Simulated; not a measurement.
Values are calculated unless marked as measured or tabulated.
All-electron atom: neutral calcium in [Ar] 4s2.

Level of theory: scalar-relativistic Kohn-Sham, RPBE, spin-polarised, spherical densities, point nucleus (a radial shooting solver on a logarithmic mesh with Libxc functionals).

Energy parts (hartree):
part                       energy
total                  -680.49212
kinetic                 685.11996
electron-nucleus      -1615.86603
Hartree                 286.40607
exchange-correlation    -36.15212

Orbitals (lengths in bohr, moments of r in powers of bohr; r(max) is where P^2 peaks):
\begin{tabular}{lrrrr}
orbital & occ. & eigenvalue (hartree) & r(max) & <r^2> \\ \hline
1s & 2 & -145.1663 & 0.05027 & 0.007939 \\
2s & 2 & -15.23522 & 0.2998 & 0.1569 \\
2p & 6 & -12.30073 & 0.2467 & 0.1328 \\
3s & 2 & -1.73461 & 0.9945 & 1.540 \\
3p & 6 & -1.03111 & 1.050 & 1.901 \\
4s & 2 & -0.13723 & 3.447 & 18.91 \\
\end{tabular}

The highest occupied level is 4s at -3.734 eV. For comparison, the ionisation energy in NIST's Atomic Spectra Database is 6.113 eV (measured). In exact Kohn-Sham theory the highest level is minus the ionisation energy, but local and semilocal functionals leave it too shallow, through self-interaction and a potential that decays too fast; potentials with the right tail come closer. Summed over all electrons, <r^2> = 53.44 bohr^2, which gives a Langevin (diamagnetic) susceptibility term of -42.3 x 10^-6 cm^3/mol.

Cost: the run behind this took 0.21 s (wall time) on one thread (processor not recorded).
